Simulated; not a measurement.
Values are calculated unless marked as measured or tabulated.
All-electron atom: the polonium ion Po13+ in [Xe] 4f14 5d3. Code: a radial shooting solver on a logarithmic mesh with Libxc functionals. Model: non-relativistic Kohn-Sham, PBE, spin-polarised, spherical densities, point nucleus; open shells are filled with parallel spins first (spin-orbit coupling, left out, can overturn this in heavy ions); relativity is left out, which matters for an element this heavy.

X-ray form factor f0, the Fourier transform of the density (f0(0) = 71):

sin(theta)/lambda (1/angstrom)  f0 (electrons)
0.05                                    70.681
0.1                                     69.744
0.15                                    68.243
0.2                                     66.264
0.25                                    63.909
0.3                                     61.292
0.4                                     55.699
0.5                                     50.195
0.6                                     45.190
0.8                                     37.007
1                                       30.694
1.25                                    24.519
1.5                                     19.997
2                                       14.941

Cost: the run behind this took 0.16 s of wall time on one thread (processor not recorded).
